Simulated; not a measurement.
Results of a calculation; reference values are marked as such.
Ni III, 26 electrons, occupied as [Ar] 3d8.

Code: a radial shooting solver on a logarithmic mesh with Libxc functionals. Model: Dirac Kohn-Sham, exchange-only B88, spin-unpolarised, spherical densities, finite nucleus; open shells are shared between the two j in proportion to 2j + 1; Fermi nuclear charge, rms radius 3.7757 fm.

Energy parts (Ry):
total: -3037.36968
kinetic: 3088.72744
electron-nucleus: -7264.09594
Hartree: 1261.86445
exchange: -123.86563

Orbitals (lengths in bohr, moments of r in powers of bohr):
| orbital | occ. | eigenvalue (Ry) | <r^4> | <r> | <r^2> | <1/r> |
|---|---|---|---|---|---|---|
| 1s1/2 | 2 | -605.0068 | 0.00003981 | 0.05408 | 0.003935 | 28.09 |
| 2s1/2 | 2 | -73.49973 | 0.008725 | 0.2447 | 0.07076 | 6.097 |
| 2p1/2 | 2 | -64.30316 | 0.006338 | 0.2131 | 0.05582 | 6.051 |
| 2p3/2 | 4 | -63.01656 | 0.006665 | 0.2163 | 0.05739 | 5.925 |
| 3s1/2 | 2 | -9.51261 | 0.6556 | 0.7407 | 0.6341 | 1.922 |
| 3p1/2 | 2 | -6.71427 | 0.8775 | 0.7723 | 0.7046 | 1.792 |
| 3p3/2 | 4 | -6.55189 | 0.9250 | 0.7824 | 0.7231 | 1.762 |
| 3d3/2 | 3.2 | -2.01576 | 3.989 | 0.9707 | 1.236 | 1.387 |
| 3d5/2 | 4.8 | -1.99776 | 4.093 | 0.9766 | 1.252 | 1.379 |
| 4s1/2 | 0 | -1.54340 | 63.83 | 2.368 | 6.380 | 0.5504 |
| 4p1/2 | 0 | -1.07182 | 141.5 | 2.864 | 9.391 | 0.4495 |
| 4p3/2 | 0 | -1.06105 | 146.6 | 2.892 | 9.568 | 0.4448 |

The highest occupied level is 3d5/2 at -27.181 eV. For comparison, the ionisation energy in NIST's Atomic Spectra Database is 35.19 eV (measured). In exact Kohn-Sham theory the highest level is minus the ionisation energy, but local and semilocal functionals leave it too shallow, through self-interaction and a potential that decays too fast; potentials with the right tail come closer. Summed over all electrons, <r^2> = 16.02 bohr^2, which gives a Langevin (diamagnetic) susceptibility term of -12.7 x 10^-6 cm^3/mol.

Beside tabulated values, note that spin-unpolarised runs miss the spin-polarisation part of the exchange energy of open shells.

Run time: the run behind this took 0.14 s on one thread of Arm Neoverse N1. The host was shared with other jobs, which can slow a run.
